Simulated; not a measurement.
A made-up structure of C₂H₅NSi, closed shell:

```
9
angstrom
C -0.6566 1.4451 -1.7517
C 0.0031 0.9020 -0.9052
N 0.6892 0.2641 0.0489
Si 0.0135 -1.0110 1.0227
H 0.3840 0.1645 -1.5645
H 1.6431 0.5617 0.1814
H 1.1082 -1.4183 1.9374
H -1.1575 -0.5228 1.7922
H -0.4132 -2.1529 0.1766
```

It is relaxed with PBE-D4/def2-SVP and then PBE0-D4/def2-TZVP. Atoms count as bonded within 1.22 times the sum of their covalent radii (H–H: 0.88 Å). The end point is not checked to be a true minimum.

Q: Does its bonding change? (Judge from chemistry; the calculation decides.)

A: By the calculation: Yes. Formed: C1–H5; broken: C2–H5.

Where it ends: The first stage lowers the energy by 3.81 eV in 18 steps. It ends as C₂H₅NSi (C#CN[SiH3]):
```xyz
9
angstrom
C -0.1960 0.9645 -1.9202
C 0.3132 0.5829 -0.8995
N 0.8321 0.1228 0.2436
Si 0.0445 -1.0678 1.2402
H -0.6362 1.3088 -2.8240
H 1.7250 0.5073 0.5103
H 0.9607 -1.2762 2.3883
H -1.2754 -0.5758 1.7065
H -0.1541 -2.3340 0.4925
```

For scale, one of the runs: PBE0-D4/def2-TZVP relaxation, 160 basis functions, launched by `dft run in.yaml --threads 2 --pin off --events-out ev --progress --plain --max-ram 4352MiB`. The run took about 36 s on 2 CPU threads of an Arm Neoverse V1 (shared host).
